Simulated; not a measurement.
Problem. These are the eigenvalues of the occupied orbitals of an atom or ion with whole-number occupations (hartree). Calculated with a radial shooting solver on a logarithmic mesh with Libxc functionals: Dirac Kohn-Sham, PBE, spin-unpolarised, spherical densities, finite nucleus; Fermi nuclear charge, rms radius of each element as measured or else 0.836 A^(1/3) + 0.57 fm.

orbital  eigenvalue
1s1/2     -4495.783
2s1/2     -1139.083

Which element is it, and in what charge state? The configuration may be excited. Open shells, if any, are shared by 2j + 1.

Solution. Z = 90, thorium, charge +87: Th87+ in [He] 2s1. The 1s level, -4495.8 hartree, gives Z - s = 94.8 by -(Z - s)^2/2, which with screening and relativity narrows Z to a few neighbours, and the depths must fix Z and the occupations together.

The run behind this took 0.04 s on one thread of Arm Neoverse N1. The host was shared with other jobs.
